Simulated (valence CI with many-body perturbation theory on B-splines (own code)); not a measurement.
## E1 line list for Bh43+

Calculated by relativistic CI+MBPT: four valence electrons over a frozen Dirac-Fock core [Kr] 4d10 4f14, radial functions for each j: 11 s, 11 p, 10 d, 8 f, 5 g, 2 h, with the one-electron correlation potential Σ1, the two-electron term Σ2, the three-electron term Σ3, Breit, model QED; selected CI, second order for the rest, scaled by the run's own slope (own B-spline code, finite nucleus).

No measured spectrum was set against this ion. As an estimate, large intervals hold to a few tenths of a per cent, small ones and those within an open d or f shell to about a per cent. The list stops below the first excitations out of the core. The start configuration was taken from a lighter ion of the sequence.

Lines 1 to 5 of 5 in falling wavelength, among levels below 2664000 cm⁻¹, chosen from the strongest by gf and those to the six lowest levels. Wavelengths and rates use the calculated energies. Electric multipoles are in the length gauge with retardation, E1 and E2 with the static RPA response of the core. Weak lines are less certain than strong ones. Lines between different terms over intervals too small for the method are left out, as are lines whose strength nearly cancels.

Levels are named by their leading jj configuration (3d3/2^4 stands for four electrons in 3d with j = 3/2), which in mixed levels can hold well under half, so a name can repeat and another be missing.

| λ vac (Å) | Upper | Lower | A (s⁻¹) | S (a.u.) with core polarisation | S without |
| --- | --- | --- | --- | --- | --- |
| 127.6 | (5s 5p1/2^2 5p3/2) J=2 | (5s^2 5p1/2 5p3/2) J=2 | 2.00e+10 | 1.03e-01 | 1.19e-01 |
| 123.5 | (5s 5p1/2^2 5p3/2) J=2 | (5s^2 5p1/2 5p3/2) J=1 | 2.15e+10 | 1.00e-01 | 1.17e-01 |
| 114.6 | (5s 5p1/2^2 5p3/2) J=1 | (5s^2 5p1/2 5p3/2) J=2 | 5.89e+10 | 1.31e-01 | 1.52e-01 |
| 111.2 | (5s 5p1/2^2 5p3/2) J=1 | (5s^2 5p1/2 5p3/2) J=1 | 1.61e+10 | 3.29e-02 | 3.80e-02 |
| 40.62 | (5s 5p1/2^2 5p3/2) J=1 | (5s^2 5p1/2^2) J=0 | 1.67e+12 | 1.66e-01 | 1.90e-01 |

Cost: the run behind this took 2.5 min on one thread of Arm Neoverse N1. The host was shared with other jobs.
